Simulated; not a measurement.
Results of a calculation; reference values are marked as such.
Species: Ra XXVIII. Configuration: [Kr] 4d10 4f14 5s1.

Code: a radial shooting solver on a logarithmic mesh with Libxc functionals. Model: non-relativistic Kohn-Sham, LDA (Slater exchange, Perdew-Wang correlation), spin-unpolarised, spherical densities, point nucleus; relativity is left out, which matters for an element this heavy.

Energy parts (hartree):
| part | energy |
|---|---|
| total | -22782.7790 |
| kinetic | 22777.2232 |
| electron-nucleus | -52459.8303 |
| Hartree | 7268.3399 |
| exchange-correlation | -368.5119 |

Orbitals (lengths in bohr, moments of r in powers of bohr; r(max) is where P^2 peaks):
orbital  occ.  eigenvalue (hartree)       <r^4>      <r^2>   r(max)
1s          2             -3389.474   3.929e-07  0.0003951  0.01142
2s          2             -603.3519  0.00006187   0.006084  0.06185
2p          6             -583.8672  0.00003842   0.004471  0.04787
3s          2             -168.1652    0.002014    0.03688   0.1676
3p          6             -158.7053    0.001753    0.03370   0.1571
3d         10             -141.0091    0.001128    0.02558   0.1226
4s          2             -59.21154     0.03879     0.1658   0.3664
4p          6             -54.90469     0.03992     0.1665   0.3632
4d         10             -46.89296     0.04146     0.1655   0.3507
4f         14             -35.86673     0.04135     0.1555   0.2988
5s          1             -29.00099      0.4662     0.5889   0.7217

The highest occupied level is 5s at -789.16 eV. The electron density at the nucleus is 4.902e+05 e/bohr^3. The density falls to 0.001 e/bohr^3 at r = 1.43 bohr. Summed over all electrons, <r^2> = 6.324 bohr^2, which gives a Langevin (diamagnetic) susceptibility term of -5.01 x 10^-6 cm^3/mol. Virial ratio -V/T = 2.00024. For comparison, the ionisation energy in NIST's Atomic Spectra Database is 900 eV (theoretical). In exact Kohn-Sham theory the highest level is minus the ionisation energy, but local and semilocal functionals leave it too shallow, through self-interaction and a potential that decays too fast; potentials with the right tail come closer.

Beside tabulated values, note that spin-unpolarised runs miss the spin-polarisation part of the exchange energy of open shells.

Cost: the calculation behind this took 0.09 s of wall time on one thread (processor not recorded).
